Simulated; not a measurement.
Consider the substitution at a C–F bond: `C[SiH2]C(F)Cl` + HCl → `C[SiH2]C(Cl)Cl` + H–F.

Program: an electronic-structure code. Geometries: PBE0-D4/def2-TZVP. ΔE: electronic, gas phase. CCSD(T)/CBS is the MP2 limit (def2-TZVPP, def2-QZVPP) plus CCSD(T) − MP2 in def2-TZVPP, frozen cores. This one scheme is used for every species. Functionals use def2-TZVPP. B3LYP here is the variant with VWN-RPA as its local correlation; programs differ in this. Each species was taken in one conformer, which may not be the lowest.

```
             level  ΔE (kJ/mol)  difference from CCSD(T)/CBS
          B3LYP-D4        -14.3                         13.4
           ωB97X-V        -11.8                         15.9
            B2PLYP        -14.7                         13.0
              PBE0        -14.8                         12.9
             B3LYP         -5.4                         22.3
SCS-MP2/def2-TZVPP        -25.4                          2.3
     HF/def2-QZVPP         -0.8                         26.9
SCS-MP2/def2-QZVPP        -29.2                         -1.5
      HF/CBS(def2)         -0.8                         26.9
     MP2/CBS(def2)        -40.8                        -13.1
       CCSD(T)/CBS        -27.7                            0
```

Largest T1 diagnostic among the species: 0.011.

In def2-TZVPP, CCSD(T) changes the Hartree–Fock value by −20.2 kJ/mol (the triples alone add −3.2 kJ/mol) and MP2 changes it by −33.3 kJ/mol. The D4 term adds −8.9 kJ/mol with B3LYP and −4.7 kJ/mol with PBE0; it sums over pairs of atoms, weighted by their polarisabilities, and B3LYP, whose exchange is more repulsive, gets the larger term.

CCSD(T)/CBS has its own doubt, a few kJ/mol and more with outer-core shells, so smaller differences from it don't rank the levels.

Wall-clock times of runs on species here (2 to 11 atoms): CCSD(T)/def2-QZVPP single point (2 runs), 0.75 to 0.95 s each on 2 threads; PBE0-D4/def2-TZVPP single point (4 runs), 0.15 to 4.2 s each on 2 to 4 threads; PBE0-D4/def2-TZVP relaxation (4 runs), 0.65 to 24 s each on 2 to 4 threads; CCSD(T)/def2-TZVPP single point (4 runs), 0.25 s to 3.2 min each on 2 to 4 threads. They ran on Arm Neoverse V1 or Arm Neoverse V2 (where recorded). Some hosts were shared, so the times are rough. The program was a development build.
